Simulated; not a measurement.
The nobelium ion No51+, 51 electrons, occupied as [Kr] 4d10 4f5.

All-electron calculation, scalar-relativistic Kohn-Sham, PBE, spin-polarised, spherical densities, finite nucleus; open shells are filled with parallel spins first (spin-orbit coupling, left out, can overturn this in heavy ions); Fermi nuclear charge, rms radius 5.9 fm (estimated from 0.836 A^(1/3) + 0.57 fm). Program: a radial shooting solver on a logarithmic mesh with Libxc functionals.

Energy parts (hartree):
total: -34794.9930
kinetic: 43381.1753
electron-nucleus: -85434.7953
Hartree: 7729.1804
exchange-correlation: -470.5534

Orbitals (lengths in bohr, moments of r in powers of bohr; r(max) is where P^2 peaks; r(90%) holds 90 % of the orbital's charge):
orbital  occ.  eigenvalue (hartree)    r(max)      <r^2>  r(90%)
1s up       1             -5599.093  0.006633  0.0001927  0.0218
1s down     1             -5599.094  0.006633  0.0001927  0.0218
2s up       1             -1162.160   0.04084   0.002837  0.0765
2s down     1             -1162.147   0.04084   0.002837  0.0765
2p up       3             -943.2674   0.03612   0.002705  0.0770
2p down     3             -943.2539   0.03612   0.002704  0.0770
3s up       1             -366.9166    0.1164    0.01808   0.185
3s down     1             -366.5691    0.1163    0.01806   0.185
3p up       3             -307.2744    0.1218    0.02023   0.197
3p down     3             -306.8871    0.1217    0.02020   0.197
3d up       5             -264.0846    0.1001    0.01696   0.186
3d down     5             -263.7821   0.09997    0.01692   0.186
4s up       1             -155.6913    0.2526    0.07597   0.369
4s down     1             -155.1964    0.2527    0.07612   0.370
4p up       3             -135.0165    0.2723    0.08855   0.400
4p down     3             -134.5740    0.2725    0.08877   0.401
4d up       5             -118.0957    0.2706    0.09082   0.411
4d down     5             -117.6526    0.2708    0.09112   0.412
4f up       5             -102.8226    0.2236    0.07706   0.388
4f down     0             -102.2766    0.2240    0.07745   0.390
5s up       0             -84.52351    0.4695     0.2388   0.642
5s down     0             -84.30446    0.4703     0.2396   0.643
5p up       0             -75.79917    0.5076     0.2765   0.692
5p down     0             -75.61012    0.5084     0.2775   0.693

The highest occupied level is 4f up at -2797.9 eV. The electron density at the nucleus is 1.634e+07 e/bohr^3 (large components only). Summed over all electrons, <r^2> = 2.328 bohr^2, which gives a Langevin (diamagnetic) susceptibility term of -1.84 x 10^-6 cm^3/mol. Spin moment in Bohr magnetons: 5. For comparison, the ionisation energy in NIST's Atomic Spectra Database is 2760 eV (theoretical). In exact Kohn-Sham theory the highest level is minus the ionisation energy, but local and semilocal functionals leave it too shallow, through self-interaction and a potential that decays too fast; potentials with the right tail come closer.

Cost: the calculation behind this took 0.23 s (wall time) on one thread (processor not recorded).
